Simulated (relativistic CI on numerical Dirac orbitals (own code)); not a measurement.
## Cn⁸⁸⁺: sensitivity of the levels to the model

Base calculation: Dirac-Coulomb-Breit CI, KLI orbitals optimised for each configuration, model QED (radiative potential, 1s self-energy scaled to tabulated hydrogen-like ionisation energies up to Z = 110 and extrapolated), unscaled Slater integrals.

Configuration list (outside the closed core [Ne]): 3s2 3p6 3d6, 3s2 3p5 3d7, 3s2 3p4 3d8, 3s 3p6 3d7, 3p6 3d8, 3s2 3p6 3d5 4s, 3s 3p5 3d8, 3s2 3p6 3d5 4p, 3s2 3p6 3d5 4d, 3s2 3p4 3d7 4s, 3s2 3p5 3d6 4s, 3s2 3p6 3d5 4f, 3s2 3p6 3d4 4s2, 3s2 3p4 3d7 4p, 3s2 3p5 3d6 4p, 3s2 3p4 3d7 4d, 3s2 3p6 3d4 4s 4p, 3s 3p5 3d7 4s, 3s2 3p6 3d5 5s, 3s2 3p5 3d5 4s2, 3s2 3p6 3d5 5p, 3s 3p6 3d6 4s, 3s2 3p6 3d5 5f, 3s 3p6 3d6 4p, 3p6 3d7 4s, 3s 3p6 3d5 4s2, 3s2 3p6 3d5 6s, 3s2 3p6 3d5 6p, 3p6 3d6 4s2. Levels of other configurations are missing.

The lowest level and the first level of each name with at least 55 % of one term (blank where a level has no safe partner in the second run):

```
            Level  Base (eV)  Shift (eV)
 3s2 3p6 3d6 3F_4       0.00        0.00
 3s2 3p6 3d6 3P_0      53.62       +0.26
 3s2 3p6 3d6 3H_6     489.42       -0.43
 3s2 3p6 3d6 3G_5     491.59       -0.36
 3s2 3p6 3d6 3F_3     538.33       -0.07
 3s2 3p6 3d6 3P_1     539.76       +0.03
 3s2 3p6 3d6 5D_2     972.17       -0.40
 3s2 3p6 3d6 5D_0     976.49       -0.56
 3s2 3p6 3d6 3H_5     983.43       -0.59
 3s2 3p6 3d6 1I_6     985.70       -0.66
3s2 3p5 3d7 3P°_0    1070.90       +0.56
3s2 3p5 3d7 3F°_4    1098.37       +0.02
 3s2 3p6 3d6 1S_0    1099.76       -0.11
3s2 3p5 3d7 5G°_5    1541.67       -0.31
```

At this charge energies of transitions that change n are usually good to better than 1 %, and those within a shell (Δn = 0) to a few per cent.

(1) One thing was changed in a second run, which moved the levels as shown. Which?
A. Breit term removed
B. QED terms removed
C. one mean potential for all configurations
D. only the first 3 configurations

Answers

(1) D. Only the first 3 configurations. With fewer configurations the levels that remain lose their mixing partners.

LS names give the leading component of a level, which can be under half, so a name can repeat, a term be missing and a line seem to break the LS rules.

Of two timed runs behind this, the shorter took 0.23 s of wall time and the longer 14 s, on one thread (processor not recorded).
